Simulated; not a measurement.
Ho+, 66 electrons, occupied as [Xe] 4f11 6s1 (the NIST ground configuration).

Method: scalar-relativistic Kohn-Sham, PBE, spin-polarised, spherical densities, point nucleus; open shells are filled with parallel spins first (spin-orbit coupling, left out, can overturn this in heavy ions); computed with a radial shooting solver on a logarithmic mesh with Libxc functionals.

Energy parts (eV):
total: -343303.92
kinetic: 371323.35
electron-nucleus: -840955.19
Hartree: 133680.05
exchange-correlation: -7352.13

Orbitals (lengths in bohr, moments of r in powers of bohr):
[
 {"orbital": "1s up", "occ.": "1", "eigenvalue (eV)": "-55507.30", "<r^2>": "0.0005880", "<r^4>": "9.248e-07", "<1/r>": "76.07", "<r>": "0.02074"},
 {"orbital": "1s down", "occ.": "1", "eigenvalue (eV)": "-55507.29", "<r^2>": "0.0005880", "<r^4>": "9.248e-07", "<1/r>": "76.07", "<r>": "0.02074"},
 {"orbital": "2s up", "occ.": "1", "eigenvalue (eV)": "-9289.632", "<r^2>": "0.009167", "<r^4>": "0.0001446", "<1/r>": "17.69", "<r>": "0.08809"},
 {"orbital": "2s down", "occ.": "1", "eigenvalue (eV)": "-9289.599", "<r^2>": "0.009167", "<r^4>": "0.0001446", "<1/r>": "17.69", "<r>": "0.08809"},
 {"orbital": "2p up", "occ.": "3", "eigenvalue (eV)": "-8229.768", "<r^2>": "0.007441", "<r^4>": "0.0001095", "<1/r>": "16.38", "<r>": "0.07806"},
 {"orbital": "2p down", "occ.": "3", "eigenvalue (eV)": "-8229.743", "<r^2>": "0.007441", "<r^4>": "0.0001095", "<1/r>": "16.38", "<r>": "0.07806"},
 {"orbital": "3s up", "occ.": "1", "eigenvalue (eV)": "-2080.224", "<r^2>": "0.06038", "<r^4>": "0.005497", "<1/r>": "6.516", "<r>": "0.2299"},
 {"orbital": "3s down", "occ.": "1", "eigenvalue (eV)": "-2079.005", "<r^2>": "0.06034", "<r^4>": "0.005489", "<1/r>": "6.519", "<r>": "0.2298"},
 {"orbital": "3p up", "occ.": "3", "eigenvalue (eV)": "-1756.406", "<r^2>": "0.06073", "<r^4>": "0.005797", "<1/r>": "6.097", "<r>": "0.2289"},
 {"orbital": "3p down", "occ.": "3", "eigenvalue (eV)": "-1755.190", "<r^2>": "0.06068", "<r^4>": "0.005786", "<1/r>": "6.099", "<r>": "0.2288"},
 {"orbital": "3d up", "occ.": "5", "eigenvalue (eV)": "-1345.713", "<r^2>": "0.05075", "<r^4>": "0.004568", "<1/r>": "5.781", "<r>": "0.2079"},
 {"orbital": "3d down", "occ.": "5", "eigenvalue (eV)": "-1344.784", "<r^2>": "0.05069", "<r^4>": "0.004556", "<1/r>": "5.783", "<r>": "0.2078"},
 {"orbital": "4s up", "occ.": "1", "eigenvalue (eV)": "-417.1118", "<r^2>": "0.3039", "<r^4>": "0.1343", "<1/r>": "2.750", "<r>": "0.5188"},
 {"orbital": "4s down", "occ.": "1", "eigenvalue (eV)": "-414.4754", "<r^2>": "0.3039", "<r^4>": "0.1344", "<1/r>": "2.749", "<r>": "0.5188"},
 {"orbital": "4p up", "occ.": "3", "eigenvalue (eV)": "-310.5682", "<r^2>": "0.3443", "<r^4>": "0.1776", "<1/r>": "2.518", "<r>": "0.5501"},
 {"orbital": "4p down", "occ.": "3", "eigenvalue (eV)": "-307.9648", "<r^2>": "0.3445", "<r^4>": "0.1778", "<1/r>": "2.517", "<r>": "0.5502"},
 {"orbital": "4d up", "occ.": "5", "eigenvalue (eV)": "-166.7282", "<r^2>": "0.4129", "<r^4>": "0.2788", "<1/r>": "2.222", "<r>": "0.5963"},
 {"orbital": "4d down", "occ.": "5", "eigenvalue (eV)": "-164.1584", "<r^2>": "0.4137", "<r^4>": "0.2804", "<1/r>": "2.220", "<r>": "0.5968"},
 {"orbital": "4f up", "occ.": "7", "eigenvalue (eV)": "-10.6128", "<r^2>": "0.9682", "<r^4>": "3.321", "<1/r>": "1.610", "<r>": "0.8398"},
 {"orbital": "4f down", "occ.": "4", "eigenvalue (eV)": "-8.3459", "<r^2>": "1.047", "<r^4>": "4.158", "<1/r>": "1.585", "<r>": "0.8647"},
 {"orbital": "5s up", "occ.": "1", "eigenvalue (eV)": "-57.5187", "<r^2>": "1.827", "<r^4>": "5.011", "<1/r>": "1.041", "<r>": "1.273"},
 {"orbital": "5s down", "occ.": "1", "eigenvalue (eV)": "-56.1674", "<r^2>": "1.848", "<r^4>": "5.124", "<1/r>": "1.033", "<r>": "1.281"},
 {"orbital": "5p up", "occ.": "3", "eigenvalue (eV)": "-32.8614", "<r^2>": "2.614", "<r^4>": "10.87", "<1/r>": "0.8622", "<r>": "1.514"},
 {"orbital": "5p down", "occ.": "3", "eigenvalue (eV)": "-31.8080", "<r^2>": "2.643", "<r^4>": "11.10", "<1/r>": "0.8553", "<r>": "1.523"},
 {"orbital": "5d up", "occ.": "0", "eigenvalue (eV)": "-7.1053", "<r^2>": "9.404", "<r^4>": "175.5", "<1/r>": "0.4711", "<r>": "2.785"},
 {"orbital": "5d down", "occ.": "0", "eigenvalue (eV)": "-6.2521", "<r^2>": "9.061", "<r^4>": "161.9", "<1/r>": "0.4761", "<r>": "2.740"},
 {"orbital": "6s up", "occ.": "1", "eigenvalue (eV)": "-9.3256", "<r^2>": "14.91", "<r^4>": "335.4", "<1/r>": "0.3441", "<r>": "3.640"},
 {"orbital": "6s down", "occ.": "0", "eigenvalue (eV)": "-8.3316", "<r^2>": "14.63", "<r^4>": "323.3", "<1/r>": "0.3478", "<r>": "3.606"},
 {"orbital": "6p up", "occ.": "0", "eigenvalue (eV)": "-5.7462", "<r^2>": "25.07", "<r^4>": "950.4", "<1/r>": "0.2639", "<r>": "4.717"},
 {"orbital": "6p down", "occ.": "0", "eigenvalue (eV)": "-4.6605", "<r^2>": "25.36", "<r^4>": "1015", "<1/r>": "0.2657", "<r>": "4.724"}
]

The highest occupied level is 4f down at -8.346 eV. Summed over all electrons, <r^2> = 53.18 bohr^2, which gives a Langevin (diamagnetic) susceptibility term of -42.1 x 10^-6 cm^3/mol. The density falls to 0.001 e/bohr^3 at r = 4.39 bohr. For comparison, the ionisation energy in NIST's Atomic Spectra Database is 11.78 eV (semi-empirical). In exact Kohn-Sham theory the highest level is minus the ionisation energy, but local and semilocal functionals leave it too shallow, through self-interaction and a potential that decays too fast; potentials with the right tail come closer. Spin moment in Bohr magnetons: 4.

The calculation behind this took 0.36 s of wall time on one thread (processor not recorded).
